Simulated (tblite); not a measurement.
Compound: C6H16N2Si.
Cartesian coordinates in Å at the GFN2-xTB level; atoms count from 1:
```xyz
25
C6H16N2Si angstrom
C     -2.1047    1.9173   -0.4788
N     -1.5248    0.9294   -1.3425
C     -0.6773    0.0697   -0.9909
C      0.0123   -0.2394    0.3041
C     -0.8810   -0.1393    1.5482
N      0.6128   -1.5683    0.1582
C     -0.3189   -2.6760    0.0419
Si     1.5345    0.9492    0.3968
C      2.5517    0.7653   -1.1856
H     -2.5055    2.7039   -1.1205
H     -1.3948    2.3609    0.2248
H     -2.9355    1.4881    0.0854
H     -0.3275   -0.5650   -1.8020
H     -1.8405   -0.6290    1.3841
H     -1.0640    0.8919    1.8336
H     -0.3825   -0.6299    2.3849
H      1.2289   -1.7504    0.9451
H     -0.8801   -2.8853    0.9628
H     -1.0326   -2.4644   -0.7526
H      0.2440   -3.5707   -0.2257
H      2.3115    0.5489    1.5804
H      1.0831    2.3330    0.5916
H      3.4899    1.3049   -1.1066
H      2.0128    1.1573   -2.0431
H      2.7773   -0.2779   -1.3844
```

Method: GFN2-xTB as coded in tblite; computed harmonic values from a numerical Hessian at the method's own geometry, unscaled. This tight-binding method is rough: wavenumbers can miss measured ones by several per cent, in bad cases by 10 to 20. Modes of hydrogen on silicon can be 10 to 20 % off. One conformer, not necessarily the lowest.

Harmonic wavenumbers (cm⁻¹): 40.7, 80.0, 101.8, 132.4, 133.0, 151.8, 164.6, 174.3, 202.1, 215.7, 270.9, 282.4, 301.1, 385.7, 407.2, 457.9, 483.5, 582.5, 626.4, 679.9, 691.7, 772.0, 789.3, 808.8, 829.2, 844.4, 848.5, 909.2, 946.0, 1014.8, 1066.0, 1079.2, 1087.7, 1109.5, 1127.9, 1148.2, 1155.9, 1205.8, 1348.9, 1364.9, 1383.9, 1405.2, 1409.8, 1419.1, 1468.6, 1474.8, 1477.9, 1487.1, 1491.8, 1501.6, 1513.0, 1517.7, 1737.8, 2194.3, 2225.0, 2879.2, 2937.1, 2964.5, 2988.3, 2992.4, 2995.4, 3000.5, 3006.9, 3023.8, 3041.9, 3045.7, 3050.6, 3051.3, 3347.8.

A = 1331, B = 1213, C = 868.8 MHz; mass 144.108 u (most abundant isotopes); point group C1, symmetry number 1.

Question: What is the zero-point energy?

Answer: ½Σν̃ = 46027 cm⁻¹ = 131.60 kcal/mol.

Question: Entropy at 273.15 K, 1 bar (ideal gas, RRHO, classical rotation)?

Answer: Translation 40.40, rotation 29.56, vibration 38.13: S = 108.1 cal/(mol K).

Question: And Cp and H(273.15 K) − H(0)?

Answer: Cp = 46.79 cal/(mol K), of which vibrations give 38.84 (their classical limit is 69 R = 137.1); H(273.15 K) − H(0) = 7.75 kcal/mol without the zero-point energy, 5.58 from vibrations.

Question: How do the functions run with temperature in this model?

Answer: 
| T (K) | S (cal/(mol K)) | Cp (cal/(mol K)) | H − H(0) (kcal/mol) | G − H(0) (kcal/mol) | ln q(vib) |
| --- | --- | --- | --- | --- | --- |
| 100 | 73.8 | 24.5 | 1.53 | -5.85 | 2.24 |
| 200 | 95.0 | 37.7 | 4.67 | -14.33 | 6.11 |
| 300 | 112.6 | 50.2 | 9.06 | -24.73 | 9.91 |
| 500 | 143.8 | 73.0 | 21.46 | -50.45 | 17.15 |
| 800 | 183.6 | 96.4 | 47.15 | -99.75 | 27.25 |
| 1000 | 206.3 | 107.0 | 67.54 | -138.80 | 33.45 |

q(vib) and H(0) count from the zero-point level.

Question: Blend soft modes into free rotors: weight 1/[1 + (100 cm⁻¹/ν̃)⁴] for the oscillator and the rest for a rotor with moment μB/(μ + B), μ = h/(8π²ν), B = 10⁻⁴⁴ kg m². What vibrational entropy results?

Answer: 35.91 cal/(mol K) in place of 38.13, which changes −T·S at 273.15 K by +0.61 kcal/mol.

Question: What must be added to the electronic energy to get the Gibbs energy at 273.15 K and 1 bar?

Answer: ZPE + [H(273.15 K) − H(0)] − T·S = 131.60 + 7.75 − 29.52 = 109.83 kcal/mol.

Hindered rotation and anharmonicity are outside this model. Other conformers, if any are populated, would add a mixing term that is left out. The structure is chiral; the term R ln 2 for an equal mix with its mirror image is left out.

The run took 1.4 s wall on an Arm Neoverse V1 with one thread, shared host. This covers the Hessian and the dipole derivatives.
